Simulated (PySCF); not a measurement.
Cartesian coordinates in Å; atom numbers follow the order of the lines, from 1:
```xyz
11

Ru    0.1016   -0.0064    0.0957
I     0.0277    0.0201    2.8380
C     0.2175   -0.0249   -1.8058
O     0.2731   -0.0368   -2.9405
I     2.8446   -0.0200    0.0240
C    -1.8001    0.0004    0.2091
O    -2.9348    0.0030    0.2642
C     0.2824    1.9386    0.2561
O     0.4149    3.0555    0.3753
C     0.2724   -1.9498    0.2884
O     0.3986   -3.0652    0.4263
```

Method: shielding tensors at PBE0/pcSseg-1 (def2-TZVP on I, def2-TZVP on Ru) (GIAO), PBE0-D3(BJ)/def2-SVP structure, in PySCF (scalar relativity only through the core potential, no solvent, averaged over atoms made equivalent by symmetry, fast rotation or ring inversion, one conformer).

Chemical shifts δ = σref − σ; 13C vs TMS; 17O vs H2O, all at this level.

```json
{"atoms": "C3/C6", "nucleus": "13C", "count": "2", "δ (ppm)": "?"}
{"atoms": "O4/O7", "nucleus": "17O", "count": "2", "δ (ppm)": "411.3"}
{"atoms": "O9/O11", "nucleus": "17O", "count": "2", "δ (ppm)": "?"}
{"atoms": "C8/C10", "nucleus": "13C", "count": "2", "δ (ppm)": "211.6"}
```

Question: Estimate the values marked ?.

Answer: 
- C3/C6: 205.6 ppm, carbon bonded to O, Ru
- O9/O11: 435.4 ppm, oxygen bonded to C

I, Ru is described by an effective core potential, so it has no shielding of its own here; spin–orbit effects on the atoms bonded to it, which can be large, are absent, and the values of these neighbours are rough. Shifts are as computed, not scaled to solution data. Of 1309 compounds with measured shifts, 239 miss one by over three times the rms of a fit or turn the order of signals round; such compounds aren't used in these exercises. Unscaled 17O shifts of doubly bonded oxygen tend to come out too high, by tens of ppm or more. Experimental scales use liquid or dissolved standards, which lie at an offset from isolated H2O (liquid H2O: subtract about 36 ppm).

The PySCF run behind this (11 atoms in its input) took 2.2 min (wall time) on one thread of Arm Neoverse V1, with a peak memory of 1.5 GiB. The host was shared with other jobs.
